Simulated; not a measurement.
Results of a calculation; reference values are marked as such.
Pu+, configuration [Rn] 5f6 7p1 (not the ground configuration). Level of theory: Dirac Kohn-Sham, PBE, spin-unpolarised, spherical densities, finite nucleus; open shells are shared between the two j in proportion to 2j + 1; Fermi nuclear charge, rms radius 5.8948 fm (a radial shooting solver on a logarithmic mesh with Libxc functionals).

Spin-orbit splittings of the eigenvalues, e(l+1/2) - e(l-1/2), with zeta = 2 splitting/(2l+1) and mean radii in bohr:

| shell | occ. | splitting (eV) | zeta (eV) | <r> j=l-1/2 | <r> j=l+1/2 |
|---|---|---|---|---|---|
| 2p | 6 | 4261 | 2841 | 0.04413 | 0.05463 |
| 3p | 6 | 987.3 | 658.2 | 0.1336 | 0.1525 |
| 3d | 10 | 198.0 | 79.19 | 0.1313 | 0.1369 |
| 4p | 6 | 260.2 | 173.4 | 0.3070 | 0.3439 |
| 4d | 10 | 47.54 | 19.02 | 0.3398 | 0.3508 |
| 4f | 14 | 12.62 | 3.606 | 0.3379 | 0.3433 |
| 5p | 6 | 63.13 | 42.09 | 0.6642 | 0.7436 |
| 5d | 10 | 9.388 | 3.755 | 0.8283 | 0.8565 |
| 5f | 6 | 1.027 | 0.2933 | 1.378 | 1.432 |
| 6p | 6 | 9.900 | 6.600 | 1.591 | 1.841 |
| 7p | 1 | 0.9274 | 0.6183 | 4.625 | 5.223 |

Run time: the run behind this took 0.22 s on one thread (processor not recorded).
